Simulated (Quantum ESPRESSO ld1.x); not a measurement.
The polonium ion Po63+, 21 electrons, occupied as [Ar] 3d3.

All-electron calculation, Dirac Kohn-Sham, BLYP, spin-unpolarised, spherical densities, point nucleus; open shells are shared between the two j in proportion to 2j + 1. Program: ld1.x of Quantum ESPRESSO 7.5.

Energy parts (Ry):
| part | energy |
|---|---|
| total | -36168.96 |
| kinetic | 43725.24 |
| electron-nucleus | -83746.75 |
| Hartree | 4320.55 |
| exchange-correlation | -468.01 |

Orbitals (lengths in bohr, moments of r in powers of bohr; r(max) is where P^2 peaks):
| orbital | occ. | eigenvalue (Ry) | <r> | <r^4> | r(max) | <1/r> | small-component weight |
|---|---|---|---|---|---|---|---|
| 1s1/2 | 2 | -7191.82 | 0.01552 | 3.127e-07 | 0.0094 | 105.4 | 1.03e-01 |
| 2s1/2 | 2 | -1572.67 | 0.06424 | 0.00004297 | 0.055 | 26.34 | 2.42e-02 |
| 2p1/2 | 2 | -1527.56 | 0.05256 | 0.00002512 | 0.041 | 26.22 | 2.42e-02 |
| 2p3/2 | 4 | -1344.69 | 0.06155 | 0.00004124 | 0.048 | 20.66 | 2.13e-02 |
| 3s1/2 | 2 | -600.556 | 0.1599 | 0.001275 | 0.152 | 10.20 | 9.08e-03 |
| 3p1/2 | 2 | -582.599 | 0.1499 | 0.001067 | 0.140 | 10.10 | 9.00e-03 |
| 3p3/2 | 4 | -536.080 | 0.1640 | 0.001482 | 0.154 | 8.613 | 8.19e-03 |
| 3d3/2 | 1.2 | -510.696 | 0.1405 | 0.0008818 | 0.118 | 8.481 | 7.99e-03 |
| 3d5/2 | 1.8 | -500.335 | 0.1448 | 0.0009717 | 0.122 | 8.154 | 7.78e-03 |

The highest occupied level is 3d5/2 at -6807.4 eV. Summed over all electrons, <r^2> = 0.3427 bohr^2, which gives a Langevin (diamagnetic) susceptibility term of -0.271 x 10^-6 cm^3/mol. For comparison, the ionisation energy in NIST's Atomic Spectra Database is 7015 eV (theoretical). In exact Kohn-Sham theory the highest level is minus the ionisation energy; the functional's error, spin-orbit coupling or QED terms that a run lacks, the filling of open shells and the uncertainty of a tabulated value can all part the two.

Beside tabulated values, note that spin-unpolarised runs miss the spin-polarisation part of the exchange energy of open shells.

The run behind this needed 0.83 s of wall time on one thread (processor not recorded).
